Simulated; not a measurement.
All-electron atom: I2+ in [Kr] 4d10 5s2 5p2 4f1 (not the ground configuration). Calculated with a radial shooting solver on a logarithmic mesh with Libxc functionals: scalar-relativistic Kohn-Sham, LDA (Slater exchange, VWN5 correlation), spin-polarised, spherical densities, finite nucleus; open shells are filled with parallel spins first (spin-orbit coupling, left out, can overturn this in heavy ions); Fermi nuclear charge, rms radius 4.75 fm.

Radial electron density D(r) = 4 pi r^2 rho(r):

r (bohr)  D(r) (e/bohr)   spin D(r)
0.001759          5.094  -0.0000489
0.002385          8.351  -0.0000760
0.003258          13.53   -0.000111
0.004415          20.96   -0.000135
0.006032          31.40  -0.0000908
0.008175          43.87    0.000186
0.01117           57.00     0.00115
0.01514           66.41     0.00372
0.02068           68.58     0.00987
0.02802           63.66      0.0216
0.03828           59.99      0.0398
0.05189           68.50      0.0554
0.07088           85.19      0.0485
0.09607           86.67      0.0106
0.1312            68.88    -0.00662
0.1779            64.87      0.0638
0.243             74.70       0.113
0.3293            55.58      0.0277
0.4499            26.92       0.122
0.6097            26.76       0.331
0.8264            25.34       0.144
1.129             12.53       0.284
1.53              5.383        1.14
2.09              2.830        1.42
2.833             1.130       0.805
3.87             0.3222       0.294
5.245            0.1169       0.116
7.165           0.03165      0.0316
9.711          0.003464     0.00346

D(r) has 4 maxima, at r = 0.0191, 0.0845, 0.243, 0.699 bohr, and minima at 0.0371, 0.159, 0.511 bohr, inside which lie 1.98, 11.14, 29.00 electrons.

The run behind this needed 0.28 s (wall time) on one thread (processor not recorded).
